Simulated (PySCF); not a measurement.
**Nd(NCS)3 at several levels of theory**

Computed with PySCF 2.14.0 (density fitting, no spin-orbit coupling) at the geometry relaxed with PBE:

```xyz
10
Nd(NCS)3 (singlet in the valence; each metal's 4f electrons, 3 of them, lie in its core potential, out of spins and levels)
Nd    0.0000    0.0000    0.0000
N     2.2560    0.0000    0.0000
C     3.4752    0.0000    0.0000
S     5.0635    0.0000    0.0000
N    -1.1280    1.9538    0.0000
C    -1.7376    3.0096    0.0000
S    -2.5317    4.3851    0.0000
N    -1.1280   -1.9538    0.0000
C    -1.7376   -3.0096    0.0000
S    -2.5318   -4.3851    0.0000
```

```csv
level,basis,state,HOMO (eV),gap (eV),charge on Nd1 (e),population of f-type functions on Nd1 (polarisation alone where 4f lies in the core),dipole about the centre of mass (D),largest force component (eV/Å)
PBE,"Nd lcecp-1-SVP with ECP49, N def2-SVP, C def2-SVP, S def2-SVP",singlet,-6.12,2.56,1.17,0.07,0.00,0.01
r2SCAN,the same,singlet,-6.45,3.24,1.35,0.07,0.00,0.86
B3LYP,the same,singlet,-6.93,3.75,1.28,0.07,0.00,1.17
TPSS,the same,singlet,-6.22,2.84,1.29,0.07,0.00,0.39
BLYP,the same,singlet,-5.85,2.35,1.11,0.07,0.00,0.30
```

In the lcecp rows the 4f levels are missing from HOMO and gap, and the state counts the valence alone.

Charges are Mulliken's, which hang on the basis. The relaxation used the grid (50, 194), these runs (75, 302) or, all-electron (x2c bases, spin-free X2C Hamiltonian), (99, 590).

Question: What does PBE with Nd lcecp-1-TZVP with ECP49, N def2-TZVP, C def2-TZVP, S def2-TZVP give here?

Answer: state singlet, HOMO (eV) -6.25, gap (eV) 2.62, charge on Nd1 (e) 1.73, population of f-type functions on Nd1 (polarisation alone where 4f lies in the core) 0.07, dipole about the centre of mass (D) 0.00, largest force component (eV/Å) 0.75. Time: 50 s on 4 threads of Arm Neoverse V1, on a shared host, from free ions and atoms.

In the first row's basis the gap widens with exact exchange: 2.4 to 3.2 eV for BLYP, PBE, TPSS, r2SCAN (none); 3.7 eV for B3LYP (a fixed share).

A frequency check found unstable modes (1, the lowest at -17 cm⁻¹), so the relaxed geometry is a saddle point, or these are noise. An lcecp potential fixes the number of 4f electrons, so in runs with it no electron can move into or out of that shell.
